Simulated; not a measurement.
Reaction (redistribution): `[GeH3][CH2][GeH3]` + `BN(CC)[SiH2]Cl` → `B[N]([GeH3])CC` + `Cl[SiH2][CH2][GeH3]`

Calculated with an electronic-structure code (gas phase, PBE0-D4/def2-TZVP geometries, no zero-point term in ΔE). CCSD(T)/CBS adds triple-zeta CCSD(T) − MP2 to the extrapolated MP2 energy (def2 sets, frozen cores). For Ge outer-core shells are correlated without core-valence functions, which leaves a few kJ/mol of doubt a bond. Scalar relativity is left out up to krypton. Each species was taken in one conformer, which may not be the lowest.

| species | MP2/def2-QZVPP energy (Eh) |
| --- | --- |
| `[GeH3][CH2][GeH3]` | -4194.60218 |
| `BN(CC)[SiH2]Cl` | -909.81282 |
| `B[N]([GeH3])CC` | -2237.43748 |
| `Cl[SiH2][CH2][GeH3]` | -2866.96608 |

(1) Work out ΔE.

Largest T1 diagnostic among the species: 0.012.

## Answers

(1) ΔE = (-2237.43748) + (-2866.96608) − (-4194.60218) − (-909.81282) = 0.01144 Eh = +30.0 kJ/mol. CCSD(T)/CBS gives +29.5 kJ/mol.

Wall-clock times of runs on species here: PBE0-D4/def2-TZVP vibrational analysis (3 runs), 94 s to 2.6 min each. They ran on 2 to 4 threads of various AMD EPYC, Arm Neoverse and Intel Xeon processors, plus one NVIDIA H100 GPU for one of the runs. Shared hosts and GPUs; development build.
